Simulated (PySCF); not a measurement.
**Spin states and ions at one geometry of Hg(CN)2**

PySCF 2.14.0, RKS B3LYP, Hg def2-SVP with ECP60, C def2-SVP, N def2-SVP; non-relativistic Hamiltonian with scalar-relativistic core potentials where named; density fitting; no spin-orbit coupling; singlets restricted, open shells unrestricted. The geometry is relaxed for charge 0, singlet, vacuum:

```xyz
5

Hg    0.0000    0.0000    0.0000
C     0.0000    0.0000    2.0310
N     0.0000    0.0000    3.1925
C     0.0000    0.0000   -2.0310
N     0.0000    0.0000   -3.1925
```

Energies count from the relaxed state; an electron taken off or put on is at rest in vacuum. Charges and spins are Mulliken's.

Q: Order these states by energy, lowest first.
A. charge +1, doublet, vacuum
B. charge 0, triplet, vacuum
C. charge 0, singlet, vacuum
D. charge -1, doublet, vacuum

A: D (-0.39 eV), C (0.00 eV), B (6.56 eV), A (12.04 eV).

Q: How do charge and spin on the first atom follow?

A: 
```
                     state  spin squared  charge on Hg1 (e)  spin on Hg1 (e)  dipole about the centre of mass (D)
 charge 0, singlet, vacuum          0.00               0.65             0.00                                 0.00
 charge 0, triplet, vacuum          2.02               0.26             0.55                                 0.00
charge +1, doublet, vacuum          0.76               0.87             0.01                                 0.01
charge -1, doublet, vacuum          0.75              -0.11             0.78                                 0.00
```

With an electron taken off (doublet) the charges change, summed by element, by Hg +0.22 e, C +0.40 e, N +0.39 e. The vertical ionisation energy is 12.04 eV, against −ε(HOMO) = 9.68 eV of the relaxed state. The level lies 2.4 eV too high, as is usual for semilocal functionals and global hybrids, which keep a self-interaction error.

With an electron put on (doublet) the charges change, summed by element, by Hg -0.76 e, C +0.02 e, N -0.26 e. The vertical electron affinity is 0.39 eV, against −ε(LUMO) = 2.28 eV of the relaxed state. The basis has no diffuse functions, which an added electron needs. The added electron's level lies above zero.

Open shells may have lower solutions than those found.

Timing: 5 timed runs behind this (inputs of 5 atoms) took 1.6 to 8.6 s of wall time each (median 2.7 s), on 2 threads of Arm Neoverse V1. The hosts were shared, so the times are rough.
